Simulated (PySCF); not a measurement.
A side-by-side comparison of computed properties.

First species: C₂H₁₀N₂OSi₂.
SMILES: `CCO[SiH]1N[SiH2]N1`

Second species: C6H10N2.
SMILES: `[H]/N=C\[C@@]12C[C@@H]1[C@@H]2CN`

Levels: PBE0/def2-SVPD for dipole moment, HOMO energy, LUMO energy, HOMO–LUMO gap, static isotropic polarisability and electronic spatial extent ⟨r²⟩ about the centre of nuclear charge; TDDFT PBE0/def2-SVPD for lowest singlet excitation; TDA PBE0/def2-SVPD for lowest triplet excitation (Tamm–Dancoff); GFN2-xTB for rotational constant A and rotational constant C. Geometries: GFN2-xTB. All species are isolated and taken at one optimised geometry, non-relativistic unless stated. Electronic properties by PySCF.

The conformers computed, where there is a choice (atom-mapped SMILES and torsion angles):
- `[CH3:1][CH2:2][O:3][SiH:4]1[NH:5][SiH2:6][NH:7]1`: C1–C2–O3–Si4 -179°, C2–O3–Si4–N5 -168°
- `[H]/[N:2]=[CH:3]\[C@@:4]12[CH2:5][C@@H:6]1[C@@H:7]2[CH2:8][NH2:9]`: N2–C3–C4–C5 16°, C6–C7–C8–N9 80°, H–N9–C8–C7 -61°, H–N9–C8–C7 58°

```csv
property,column X,column Y
dipole moment,2.38 D,1.25 D
HOMO energy,-6.71 eV,-6.94 eV
LUMO energy,-0.52 eV,-0.01 eV
HOMO–LUMO gap,6.19 eV,6.93 eV
lowest singlet excitation,5.03 eV,5.58 eV
lowest triplet excitation (Tamm–Dancoff),4.16 eV,5.34 eV
static isotropic polarisability,85.8 au,89.8 au
electronic spatial extent ⟨r²⟩ about the centre of nuclear charge,1162 bohr²,1473 bohr²
rotational constant A,5.421 GHz,5.642 GHz
rotational constant C,1.044 GHz,0.828 GHz
```

Task: Which column belongs to which species?

Result: Column X is the second species and column Y the first. The first has 17 atoms and 72 electrons, the second 18 and 60.

Task: How does each property change from the first species to the second?

Result: dipole moment +1.13 D; HOMO energy +0.23 eV; LUMO energy -0.51 eV; HOMO–LUMO gap -0.74 eV; lowest singlet excitation -0.55 eV; lowest triplet excitation (Tamm–Dancoff) -1.18 eV; static isotropic polarisability -4.0 au; electronic spatial extent ⟨r²⟩ about the centre of nuclear charge -311 bohr²; rotational constant A -0.221 GHz; rotational constant C +0.216 GHz.

On the first: The principal polarisabilities are 78.5, 81.6 and 109.2 au; their mean is the isotropic value.

On the second: The dipole equals about 8.0 × 10⁻³⁰ C·m (1 D = 3.33564 × 10⁻³⁰ C·m). S1 lies 1.16 eV below the HOMO–LUMO gap; its leading configuration is HOMO−1→LUMO, weight 0.88.

Run times: of two timed runs behind this (TDDFT PBE0/def2-SVPD; inputs of 17 to 18 atoms), the shorter took 41 s of wall time and the longer 58 s, on one thread of Arm Neoverse N1 or Arm Neoverse V1. The hosts were shared with other jobs.
